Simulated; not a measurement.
Reactions of C2H6OSi2, SMILES `O[SiH2]C#C[SiH3]`.

Gas-phase electronic energies from the program, PBE0-D4/def2-TZVP geometries. CBS: MP2 limit from def2 TZ/QZ plus the TZ coupled-cluster correction, frozen cores. This one scheme is used for every species. DFT in def2-TZVPP. B3LYP here is the variant with VWN-RPA as its local correlation; programs differ in this. For Ge, Se outer-core shells are correlated without core-valence functions, which leaves a few kJ/mol of doubt a bond. Scalar relativity is left out up to krypton. Each species was taken in one conformer, which may not be the lowest.

```
                                                                                 reaction  CCSD(T)/CBS(def2) (eV)
                `O[SiH2]C#C[SiH3]` + `O[Si](F)(F)F` → `O[SiH2][Si](O)(F)F` + `FC#C[SiH3]`                    3.64
                            `O[SiH2]C#C[SiH3]` + `[SiH3]S` → `[SiH3]C#CS[SiH3]` + silanol                    0.79
                        `O[SiH2]C#C[SiH3]` + `N[SiH2]S` → `[SiH3]N[SiH2]S` + `C#C[SiH2]O`                   -0.23
                                `O[SiH2]C#C[SiH3]` + `NC=O` → `O=CN[SiH3]` + `C#C[SiH2]O`                   -0.17
`O[SiH2]C#C[SiH3]` + `Cl[SiH](Cl)[O][GeH3]` → `O[SiH2][SiH](Cl)Cl` + `[SiH3]C#C[O][GeH3]`                    2.64
                 `O[SiH2]C#C[SiH3]` + `O[SiH2][SeH]` → `O[SiH2][Se][SiH3]` + `C#C[SiH2]O`                       ?
              `O[SiH2]C#C[SiH3]` + `[SiH3][SiH2]S` → `O[SiH2]S[SiH2][SiH3]` + `C#C[SiH3]`                   -0.36
                  `O[SiH2]C#C[SiH3]` + `CN[SiH2]Cl` → `CN([SiH2]O)[SiH2]Cl` + `C#C[SiH3]`                   -0.27
                             `O[SiH2]C#C[SiH3]` + `C[SeH]` → `C[Se][SiH3]` + `C#C[SiH2]O`                       ?
              `O[SiH2]C#C[SiH3]` + `N[SiH2][SiH3]` → `O[SiH2]N[SiH2][SiH3]` + `C#C[SiH3]`                       ?
```

Question: Fill in the missing values. (Best estimate.)

Answer: The calculation gave: `O[SiH2]C#C[SiH3]` + `O[SiH2][SeH]` → `O[SiH2][Se][SiH3]` + `C#C[SiH2]O`: -0.33 eV; `O[SiH2]C#C[SiH3]` + `C[SeH]` → `C[Se][SiH3]` + `C#C[SiH2]O`: -0.26 eV; `O[SiH2]C#C[SiH3]` + `N[SiH2][SiH3]` → `O[SiH2]N[SiH2][SiH3]` + `C#C[SiH3]`: -0.40 eV.

Largest T1 diagnostic: 0.016, for `NC=O`.

Wall times of runs on species here (6 to 14 atoms): PBE0-D4/def2-TZVPP single point (26 runs), 0.3 to 7.5 s each on 2 to 4 threads, plus one NVIDIA H100 GPU for 2 of the runs; PBE0-D4/def2-TZVP relaxation (25 runs), 1.9 to 79 s each on 2 to 4 threads, plus one NVIDIA H100 GPU for 2 of the runs; CCSD(T)/def2-TZVPP single point (26 runs), 1.8 s to 16 min each on 2 to 4 threads, plus one NVIDIA H100 GPU for 3 of the runs; PBE0-D4/def2-TZVP vibrational analysis (17 runs), 7 s to 4 min each on 2 to 4 threads. They ran on various AMD EPYC, Arm Neoverse and Intel Xeon processors (where recorded). Some hosts and some GPUs were shared, so the times are rough. The program was a development build.
